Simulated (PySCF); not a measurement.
Compound: Mo(C5H4Me)2I2, C12H14I2Mo (singlet state).
Bonds: Mo1–C2, Mo1–C4, Mo1–C5, Mo1–C6, Mo1–C7, Mo1–C15, Mo1–C17, Mo1–C18, Mo1–C19, Mo1–C20, Mo1–I28, Mo1–I29, C2–C3, C2–C4, C2–C7, C4–C5, C5–C6, C6–C7, C15–C16, C15–C17, C15–C20, C17–C18, C18–C19, C19–C20. Hydrogens: H8, H9, H10 on C3; H11 on C4; H12 on C5; H13 on C6; H14 on C7; H21, H22, H23 on C16; H24 on C17; H25 on C18; H26 on C19; H27 on C20.

Computed by this run: PBE0-D3(BJ)/def2-SVP geometry optimisation, gas phase, def2 core potentials past Kr in PySCF 2.14.0; density fitting, grid level 1; the optimiser is geomeTRIC in internal coordinates, started from a GFN2-xTB structure with every atom displaced at random (about 0.03 Å).

At the end of the run (lengths in Å): Mo1–C19 2.325, Mo1–C5 2.247, Mo1–C18 2.245, Mo1–C6 2.325, C4–C5 1.421, Mo1–C20 2.398, C16–H21 1.100, C6–Mo1–C20 139.3°, C7–Mo1–C20 173.7°, C6–Mo1–C19 106.4°, C5–Mo1–C20 115.7°, C4–Mo1–C2–C3 -122°, C2–Mo1–C5–C4 38°, C2–Mo1–C6–C5 80°, H27–C20–Mo1–C2 33°, H11–C4–C5–Mo1 117°.

Question: These geometries were met on the way; a selection of coordinates is given. Order them by energy above the end point, lowest first.
A. Mo1–C19 2.370, Mo1–C5 2.290, Mo1–C18 2.290, Mo1–C6 2.365, C4–C5 1.409, Mo1–C20 2.376, C16–H21 1.107, C6–Mo1–C20 129.4°, C7–Mo1–C20 163.6°, C6–Mo1–C19 95.3°, C5–Mo1–C20 106.7°, C4–Mo1–C2–C3 -124°, C2–Mo1–C5–C4 39°, C2–Mo1–C6–C5 80°, H27–C20–Mo1–C2 39°, H11–C4–C5–Mo1 120°
B. Mo1–C19 2.476, Mo1–C5 2.365, Mo1–C18 2.362, Mo1–C6 2.427, C4–C5 1.518, Mo1–C20 2.485, C16–H21 1.021, C6–Mo1–C20 124.7°, C7–Mo1–C20 159.2°, C6–Mo1–C19 93.7°, C5–Mo1–C20 103.1°, C4–Mo1–C2–C3 -119°, C2–Mo1–C5–C4 39°, C2–Mo1–C6–C5 81°, H27–C20–Mo1–C2 53°, H11–C4–C5–Mo1 132°
C. Mo1–C19 2.444, Mo1–C5 2.312, Mo1–C18 2.317, Mo1–C6 2.394, C4–C5 1.439, Mo1–C20 2.431, C16–H21 1.098, C6–Mo1–C20 126.4°, C7–Mo1–C20 160.6°, C6–Mo1–C19 93.5°, C5–Mo1–C20 103.8°, C4–Mo1–C2–C3 -122°, C2–Mo1–C5–C4 39°, C2–Mo1–C6–C5 81°, H27–C20–Mo1–C2 49°, H11–C4–C5–Mo1 128°
D. Mo1–C19 2.346, Mo1–C5 2.296, Mo1–C18 2.290, Mo1–C6 2.356, C4–C5 1.413, Mo1–C20 2.374, C16–H21 1.102, C6–Mo1–C20 131.0°, C7–Mo1–C20 165.2°, C6–Mo1–C19 96.6°, C5–Mo1–C20 108.3°, C4–Mo1–C2–C3 -123°, C2–Mo1–C5–C4 39°, C2–Mo1–C6–C5 80°, H27–C20–Mo1–C2 35°, H11–C4–C5–Mo1 116°
E. Mo1–C19 2.411, Mo1–C5 2.292, Mo1–C18 2.299, Mo1–C6 2.380, C4–C5 1.408, Mo1–C20 2.397, C16–H21 1.107, C6–Mo1–C20 127.8°, C7–Mo1–C20 161.9°, C6–Mo1–C19 94.3°, C5–Mo1–C20 105.3°, C4–Mo1–C2–C3 -123°, C2–Mo1–C5–C4 39°, C2–Mo1–C6–C5 80°, H27–C20–Mo1–C2 44°, H11–C4–C5–Mo1 124°

Answer: D (0.064 eV), A (0.114 eV), E (0.216 eV), C (0.437 eV), B (1.900 eV).

```json
{"step": "4", "E above end (eV)": "0.064", "rms distance from the end, all atoms (Å)": "0.221", "largest force (eV/Å)": "0.685", "rms shift of all bonds from the end (Å)": "0.016"}
{"step": "3", "E above end (eV)": "0.114", "rms distance from the end, all atoms (Å)": "0.231", "largest force (eV/Å)": "1.125", "rms shift of all bonds from the end (Å)": "0.020"}
{"step": "2", "E above end (eV)": "0.216", "rms distance from the end, all atoms (Å)": "0.235", "largest force (eV/Å)": "1.515", "rms shift of all bonds from the end (Å)": "0.026"}
{"step": "1", "E above end (eV)": "0.437", "rms distance from the end, all atoms (Å)": "0.238", "largest force (eV/Å)": "2.285", "rms shift of all bonds from the end (Å)": "0.035"}
{"step": "0", "E above end (eV)": "1.900", "rms distance from the end, all atoms (Å)": "0.250", "largest force (eV/Å)": "5.331", "rms shift of all bonds from the end (Å)": "0.061"}
```

Rows stand in the order of the answer.

Cost: the PBE0-D3(BJ)/def2-SVP geometry optimisation behind this (29 atoms in its input) took 18 min of wall time on 2 threads of AMD EPYC 9R45, with a peak memory of 3.6 GiB. The host was shared with other jobs, which can slow a run.
